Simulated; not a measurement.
Task: The mean radii <r> (bohr) of the occupied orbitals of an atom or ion are listed with their occupations. Calculated with a radial shooting solver on a logarithmic mesh with Libxc functionals: scalar-relativistic Kohn-Sham, BLYP, spin-polarised, spherical densities, finite nucleus; Fermi nuclear charge, rms radius of each element as measured or else 0.836 A^(1/3) + 0.57 fm.

orbital  occ.       <r>
1s up       1  0.008966
1s down     1  0.008966
2s up       1   0.03774
2s down     1   0.03774
2p up       3   0.03920
2p down     3   0.03920
3s up       1   0.09922
3s down     1   0.09922
3p up       3    0.1105
3p down     3    0.1105
3d up       5    0.1026
3d down     5    0.1026
4s up       1    0.2115
4s down     1    0.2115
4p up       3    0.2416
4p down     3    0.2416
4d up       5    0.2499
4d down     5    0.2499
4f up       7    0.2361
4f down     7    0.2361
5s up       1    0.4141
5s down     1    0.4141
5p up       3    0.4853
5p down     3    0.4852
5d up       5    0.5439
5d down     5    0.5438
6s up       1    0.8212
6s down     1    0.8211
5f up       7    0.6250
5f down     7    0.6248
6p up       3     1.023
6p down     3     1.021
6d up       5     1.335
6d down     5     1.321
7s up       1     1.804
7p up       3     2.406

Name the element and its charge. Open shells, if any, are filled with parallel spins first.

Result: Z = 117, tennessine, charge +3: Ts3+ in [Rn] 5f14 6d10 7s1 7p3. The 1s radius gives Z: for a bare nucleus <r> = (2 gamma + 1)/(2Z) with gamma = sqrt(1 - (Z/c)^2), 0.008723 bohr for Z = 117, and screening makes it slightly larger (0.008966 here). The occupations add up to 114, and the charge is Z minus that.

The calculation behind this took 0.5 s (wall time) on one thread (processor not recorded).
